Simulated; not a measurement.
Consider the redistribution: digermane + `[SiH3]/N=C/Cl` → `[SiH3]/N=[CH]\[GeH3]` + `[Cl][GeH3]`.

Program: an electronic-structure code. Geometries: PBE0-D4/def2-TZVP. ΔE: electronic, gas phase. CCSD(T)/CBS adds triple-zeta CCSD(T) − MP2 to the extrapolated MP2 energy (def2 sets, frozen cores). Double bonds are as drawn, so ΔE can hold a change between cis and trans. Functionals use def2-TZVPP. B3LYP here is the variant with VWN-RPA as its local correlation; programs differ in this. HSE06 is defined as in plane-wave codes. For Ge outer-core shells are correlated without core-valence functions, which leaves a few kJ/mol of doubt a bond. Scalar relativity is left out up to krypton.

```csv
level,ΔE (kcal/mol)
B3LYP-D4,-7.7
HSE06-D4,-6.2
PBE,-4.2
PBE0,-5.7
r2SCANh,-6.3
HSE06,-5.7
SCS-MP2/def2-QZVPP,-9.9
CCSD/CBS(def2),-9.4
```

(1) What does CCSD(T)/CBS give? (Estimate.)

Largest T1 diagnostic among the species: 0.013.

Answers

(1) The program gave: -8.9 kcal/mol. The listed levels differ from it by 1.2, 2.7, 4.7, 3.2, 2.6, 3.2, -1.0, -0.5 kcal/mol.

In def2-TZVPP, CCSD(T) changes the Hartree–Fock value by +3.3 kcal/mol (the triples alone add +0.5 kcal/mol) and MP2 changes it by +3.5 kcal/mol. At CCSD(T), def2-SVP lies +0.8 kcal/mol from the extrapolated value and def2-TZVPP −0.1 kcal/mol. Leaving LDA and LC-ωPBE aside and taking each functional with its dispersion term where it has one, the values, not all of them listed here, spread over 4.9 kcal/mol, from BHLYP-D4 to PBE-D4. LDA lies +1.4 kcal/mol from PBE without D4.

CCSD(T)/CBS has its own doubt, a few kJ/mol and more with outer-core shells, so smaller differences from it don't rank the levels.

Wall times of runs on species here (5 to 11 atoms): PBE-D4/def2-TZVPP single point (4 runs), 1 to 2.9 s each; BHLYP-D4/def2-TZVPP single point (4 runs), 1.1 to 4.4 s each; MP2/def2-QZVPP single point (3 runs), 6 to 34 s each; PBE0-D4/def2-TZVP vibrational analysis (4 runs), 14 s to 3 min each. They ran on 2 to 4 threads of Arm Neoverse V1 or Arm Neoverse V2 (where recorded). Some hosts were shared with other jobs. The program was a development build.
